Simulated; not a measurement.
Reactions of BClFH3OSi, SMILES `FB(Cl)O[SiH3]`.

Calculated with an electronic-structure code (gas phase, PBE0-D4/def2-TZVP geometries, no zero-point term in ΔE). CCSD(T)/CBS is the MP2 limit (def2-TZVPP, def2-QZVPP) plus CCSD(T) − MP2 in def2-TZVPP, frozen cores. Small cases extrapolate CCSD(T) itself. DFT in def2-TZVPP. No spin–orbit coupling; open shells (•) take unrestricted orbitals. Spin–orbit coupling would lower the free atoms: a little for B, Cl, F, O, Si. Elements past krypton have def2 core potentials. Bonds to Ga, Mg, Sn are less sure, by a few kJ/mol each and by 10 to 20 or more in all where they break to atoms, as the def2 sets lack core-valence functions. Scalar relativity is left out up to krypton. Each species was taken in one conformer, which may not be the lowest.

```
                                                                                   reaction  CCSD(T)/CBS(def2) (kJ/mol)
                      `FB(Cl)O[SiH3]` + `C[O][Mg][NH2]` → `[NH2][Mg][O][SiH3]` + `COB(F)Cl`                         -48
                              `FB(Cl)O[SiH3]` + `CC(C)(C)F` → `FB(F)O[SiH3]` + `CC(C)(C)Cl`                           ?
               `FB(Cl)O[SiH3]` + `[OH][Ga]([OH])[F]` → `OB(F)O[SiH3]` + `[OH][Ga]([F])[Cl]`                           ?
                  `FB(Cl)O[SiH3]` + `O[CH2][SnH2][SH]` → `OCB(F)O[SiH3]` + `[SH][SnH2][Cl]`                         -48
                                      `FB(Cl)O[SiH3]` + `C=NCF` → `FB(F)Cl` + `C=NCO[SiH3]`                          -1
                                              `FB(Cl)O[SiH3]` + H₂S → `[SiH3]OB(S)Cl` + H–F                           ?
                                          `FB(Cl)O[SiH3]` → B• + Cl• + F• + 3 H• + O• + Si•                        3101
                                              `FB(Cl)O[SiH3]` + H₂O → `OB(Cl)O[SiH3]` + H–F                           5
`FB(Cl)O[SiH3]` + `[F][SnH]([F])[O]C(F)(F)F` → `FB(Cl)OC(F)(F)F` + `[F][SnH]([F])[O][SiH3]`                          13
                                             `FB(Cl)O[SiH3]` + HCl → `[SiH3]OB(Cl)Cl` + H–F                          51
```

Q: Fill in the missing values. (Best estimate.)

A: The calculation gave: `FB(Cl)O[SiH3]` + `CC(C)(C)F` → `FB(F)O[SiH3]` + `CC(C)(C)Cl`: -74.0 kJ/mol; `FB(Cl)O[SiH3]` + `[OH][Ga]([OH])[F]` → `OB(F)O[SiH3]` + `[OH][Ga]([F])[Cl]`: -104.9 kJ/mol; `FB(Cl)O[SiH3]` + H₂S → `[SiH3]OB(S)Cl` + H–F: +68.4 kJ/mol.

Largest T1 diagnostic: 0.014, for `[OH][Ga]([OH])[F]`.

Extrapolated directly: `FB(Cl)O[SiH3]` → B• + Cl• + F• + 3 H• + O• + Si•.

Wall times of runs on species here (2 to 14 atoms): CCSD(T)/def2-QZVPP single point (5 runs), 0.75 to 17 s each on 2 threads, plus one NVIDIA H100 GPU for one of the runs; MP2/def2-QZVPP single point (21 runs), 2.5 to 42 s each on 2 to 4 threads, plus one NVIDIA H100 GPU for 2 of the runs; PBE0-D4/def2-TZVP relaxation (26 runs), 0.6 s to 3.3 min each on 2 to 4 threads, plus one NVIDIA H100 GPU for 2 of the runs; PBE0-D4/def2-TZVP vibrational analysis (22 runs), 0.8 s to 4.2 min each on 2 to 4 threads, plus one NVIDIA H100 GPU for one of the runs. They ran on various AMD EPYC, Arm Neoverse and Intel Xeon processors (where recorded). Some hosts and some GPUs were shared, and the program was a development build.
